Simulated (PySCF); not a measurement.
HF₂ (SMILES F.[F-]), charge -1, singlet, geometry from GFN2-xTB; PBE/6-31G (PySCF).

The PySCF input:
```python
from pyscf import gto, scf, dft

mol = gto.M(
    atom='''
F    -0.000000   -0.000000   -1.140698
H     0.000000    0.000000    0.000000
F     0.000000    0.000000    1.140698
''',
    basis='6-31g',
    charge=-1,
    spin=0,
    verbose=4,
)

mf = dft.RKS(mol)
mf.xc = 'pbe'
mf.diis = False
mf.max_cycle = 100
mf.kernel()
mf.analyze()
```

It wrote (shortened):

```
PySCF version 2.14.0

[INPUT] verbose = 4
[INPUT] num. atoms = 3
[INPUT] num. electrons = 20
[INPUT] charge = -1
[INPUT] spin (= nelec alpha-beta = 2S) = 0
[INPUT] symmetry False subgroup None
[INPUT] Mole.unit = angstrom
[INPUT] Symbol           X                Y                Z      unit          X                Y                Z       unit  Magmom
[...]
nuclear repulsion = 27.1385299516787
number of shells = 12
number of NR pGTOs = 48
number of NR cGTOs = 20
basis = 6-31g
ecp = {}

******** <class 'pyscf.dft.rks.RKS'> ********
method = RKS
initial guess = minao
damping factor = 0
level_shift factor = 0
DIIS disabled
SCF conv_tol = 1e-09
SCF conv_tol_grad = None
SCF max_cycles = 100
direct_scf = True
direct_scf_tol = 1e-13
XC library pyscf.dft.libxc version 7.1.2
    S. Lehtola, C. Steigemann, M. J. T. Oliveira, and M. A. L. Marques,  SoftwareX 7, 1–5 (2018)
XC functionals = pbe
    J. P. Perdew, K. Burke, and M. Ernzerhof,  Phys. Rev. Lett. 77, 3865 (1996)
    J. P. Perdew, K. Burke, and M. Ernzerhof,  Phys. Rev. Lett. 78, 1396 (1997)
    J. P. Perdew, K. Burke, and M. Ernzerhof,  Phys. Rev. Lett. 77, 3865 (1996)
    J. P. Perdew, K. Burke, and M. Ernzerhof,  Phys. Rev. Lett. 78, 1396 (1997)
radial grids:
    Treutler-Ahlrichs [JCP 102, 346 (1995); DOI:10.1063/1.469408] (M4) radial grids

becke partition: Becke, JCP 88, 2547 (1988); DOI:10.1063/1.454033
pruning grids: <function nwchem_prune>
grids dens level: 3
symmetrized grids: False
atomic radii adjust function: <function treutler_atomic_radii_adjust>
small_rho_cutoff = 0
Set gradient conv threshold to 3.16228e-05
Initial guess from minao.
tot grids = 38336
init E= -199.917797015579
[...]
cycle= 1 E= -199.909329106875  delta_E= 0.00847  |g|= 1.03  |ddm|= 1.04
[...]
cycle= 2 E= -199.776777431512  delta_E= 0.133  |g|= 1.42  |ddm|= 1.23
[...]
cycle= 3 E= -199.57387814206  delta_E= 0.203  |g|= 1.81  |ddm|= 1.62
[...]
cycle= 4 E= -199.188966079083  delta_E= 0.385  |g|= 2.44  |ddm|= 2.13
[...]
cycle= 5 E= -198.732240948786  delta_E= 0.457  |g|= 2.89  |ddm|= 2.71
[...]
cycle= 6 E= -197.88052636316  delta_E= 0.852  |g|= 3.76  |ddm|= 3.39
[...]
cycle= 7 E= -197.31670408139  delta_E= 0.564  |g|= 3.97  |ddm|= 4.03
[...]
cycle= 8 E= -196.089017890736  delta_E= 1.23  |g|= 4.91  |ddm|= 4.66
[...]
cycle= 9 E= -195.967126701849  delta_E= 0.122  |g|= 4.65  |ddm|= 5.12
[...]
cycle= 10 E= -194.726018780245  delta_E= 1.24  |g|= 5.53  |ddm|= 5.48
[...]
cycle= 11 E= -195.20672371503  delta_E= -0.481  |g|= 4.93  |ddm|=  5.7
[...]
cycle= 12 E= -194.074398237079  delta_E= 1.13  |g|= 5.78  |ddm|= 5.85
[...]
cycle= 13 E= -194.898528558147  delta_E= -0.824  |g|= 5.03  |ddm|= 5.94
[...]
cycle= 14 E= -192.252069701314  delta_E= 2.65  |g|= 5.92  |ddm|= 15.7
[...]
cycle= 15 E= -194.246330949327  delta_E= -1.99  |g|= 5.22  |ddm|= 15.8
[...]
cycle= 16 E= -191.81575178107  delta_E= 2.43  |g|= 6.05  |ddm|= 15.9
[...]
cycle= 17 E= -194.087661087871  delta_E= -2.27  |g|= 5.26  |ddm|=   16
[...]
cycle= 18 E= -191.715460455997  delta_E= 2.37  |g|= 6.08  |ddm|=   16
[...]
cycle= 19 E= -194.052478338803  delta_E= -2.34  |g|= 5.27  |ddm|=   16
[...]
cycle= 20 E= -191.693623894546  delta_E= 2.36  |g|= 6.09  |ddm|=   16
[...]
cycle= 21 E= -194.044880044223  delta_E= -2.35  |g|= 5.27  |ddm|=   16
[...]
cycle= 22 E= -191.688926103231  delta_E= 2.36  |g|= 6.09  |ddm|=   16
[...]
cycle= 23 E= -194.043248267724  delta_E= -2.35  |g|= 5.27  |ddm|=   16
[...]
cycle= 24 E= -191.687918076078  delta_E= 2.36  |g|= 6.09  |ddm|=   16
[...]
cycle= 25 E= -194.042898262253  delta_E= -2.35  |g|= 5.27  |ddm|=   16
[...]
cycle= 26 E= -191.687701899811  delta_E= 2.36  |g|= 6.09  |ddm|=   16
[...]
cycle= 27 E= -194.04282320799  delta_E= -2.36  |g|= 5.27  |ddm|=   16
[...]
cycle= 28 E= -191.687655545331  delta_E= 2.36  |g|= 6.09  |ddm|=   16
[...]
cycle= 29 E= -194.042807114453  delta_E= -2.36  |g|= 5.27  |ddm|=   16
[...]
cycle= 30 E= -191.687645605837  delta_E= 2.36  |g|= 6.09  |ddm|=   16
[...]
[...]
[...]
cycle= 61 E= -194.042802721736  delta_E= -2.36  |g|= 5.27  |ddm|=   16
[...]
cycle= 62 E= -191.687642892866  delta_E= 2.36  |g|= 6.09  |ddm|=   16
[...]
cycle= 63 E= -194.042802721736  delta_E= -2.36  |g|= 5.27  |ddm|=   16
[...]
cycle= 64 E= -191.687642892866  delta_E= 2.36  |g|= 6.09  |ddm|=   16
[...]
cycle= 65 E= -194.042802721736  delta_E= -2.36  |g|= 5.27  |ddm|=   16
[...]
cycle= 66 E= -191.687642892866  delta_E= 2.36  |g|= 6.09  |ddm|=   16
[...]
cycle= 67 E= -194.042802721736  delta_E= -2.36  |g|= 5.27  |ddm|=   16
[...]
cycle= 68 E= -191.687642892866  delta_E= 2.36  |g|= 6.09  |ddm|=   16
[...]
cycle= 69 E= -194.042802721736  delta_E= -2.36  |g|= 5.27  |ddm|=   16
[...]
cycle= 70 E= -191.687642892866  delta_E= 2.36  |g|= 6.09  |ddm|=   16
[...]
cycle= 71 E= -194.042802721736  delta_E= -2.36  |g|= 5.27  |ddm|=   16
[...]
cycle= 72 E= -191.687642892866  delta_E= 2.36  |g|= 6.09  |ddm|=   16
[...]
cycle= 73 E= -194.042802721736  delta_E= -2.36  |g|= 5.27  |ddm|=   16
[...]
cycle= 74 E= -191.687642892866  delta_E= 2.36  |g|= 6.09  |ddm|=   16
[...]
cycle= 75 E= -194.042802721736  delta_E= -2.36  |g|= 5.27  |ddm|=   16
[...]
cycle= 76 E= -191.687642892866  delta_E= 2.36  |g|= 6.09  |ddm|=   16
[...]
cycle= 77 E= -194.042802721736  delta_E= -2.36  |g|= 5.27  |ddm|=   16
[...]
cycle= 78 E= -191.687642892866  delta_E= 2.36  |g|= 6.09  |ddm|=   16
[...]
cycle= 79 E= -194.042802721736  delta_E= -2.36  |g|= 5.27  |ddm|=   16
[...]
cycle= 80 E= -191.687642892866  delta_E= 2.36  |g|= 6.09  |ddm|=   16
[...]
cycle= 81 E= -194.042802721736  delta_E= -2.36  |g|= 5.27  |ddm|=   16
[...]
cycle= 82 E= -191.687642892866  delta_E= 2.36  |g|= 6.09  |ddm|=   16
[...]
cycle= 83 E= -194.042802721736  delta_E= -2.36  |g|= 5.27  |ddm|=   16
[...]
cycle= 84 E= -191.687642892866  delta_E= 2.36  |g|= 6.09  |ddm|=   16
[...]
cycle= 85 E= -194.042802721736  delta_E= -2.36  |g|= 5.27  |ddm|=   16
[...]
cycle= 86 E= -191.687642892866  delta_E= 2.36  |g|= 6.09  |ddm|=   16
[...]
cycle= 87 E= -194.042802721736  delta_E= -2.36  |g|= 5.27  |ddm|=   16
[...]
cycle= 88 E= -191.687642892866  delta_E= 2.36  |g|= 6.09  |ddm|=   16
[...]
cycle= 89 E= -194.042802721736  delta_E= -2.36  |g|= 5.27  |ddm|=   16
[...]
cycle= 90 E= -191.687642892866  delta_E= 2.36  |g|= 6.09  |ddm|=   16
[...]
cycle= 91 E= -194.042802721736  delta_E= -2.36  |g|= 5.27  |ddm|=   16
[...]
cycle= 92 E= -191.687642892866  delta_E= 2.36  |g|= 6.09  |ddm|=   16
[...]
cycle= 93 E= -194.042802721736  delta_E= -2.36  |g|= 5.27  |ddm|=   16
[...]
cycle= 94 E= -191.687642892866  delta_E= 2.36  |g|= 6.09  |ddm|=   16
[...]
cycle= 95 E= -194.042802721736  delta_E= -2.36  |g|= 5.27  |ddm|=   16
[...]
cycle= 96 E= -191.687642892866  delta_E= 2.36  |g|= 6.09  |ddm|=   16
[...]
cycle= 97 E= -194.042802721736  delta_E= -2.36  |g|= 5.27  |ddm|=   16
[...]
cycle= 98 E= -191.687642892866  delta_E= 2.36  |g|= 6.09  |ddm|=   16
[...]
cycle= 99 E= -194.042802721736  delta_E= -2.36  |g|= 5.27  |ddm|=   16
[...]
cycle= 100 E= -191.687642892866  delta_E= 2.36  |g|= 6.09  |ddm|=   16
SCF not converged.
SCF energy = -191.687642892866
**** SCF Summaries ****
Total Energy =                        -191.687642892866108
Nuclear Repulsion Energy =              27.138529951678713
One-electron Energy =                 -306.569251713251049
Two-electron Energy =                   87.743078868706235
Two-electron Coulomb Energy =          105.690241672207463
DFT Exchange-Correlation Energy =      -17.947162803501232
HOMO-LUMO gap [eV] =                     0.446760100072263
**** MO energy ****
[...]
 ** Mulliken pop on meta-lowdin orthogonal AOs  **
 ** Mulliken pop  **
[...]
 ** Mulliken atomic charges  **
charge of    0F =      0.51007
charge of    1H =     -2.02014
charge of    2F =      0.51007

WARN: System has nonzero charge -1; the dipole moment is origin-dependent.
Location of origin: [0. 0. 0.]

Dipole moment(X, Y, Z, Debye): -0.00000, -0.00000, -0.00000
```

Convergence was not reached.
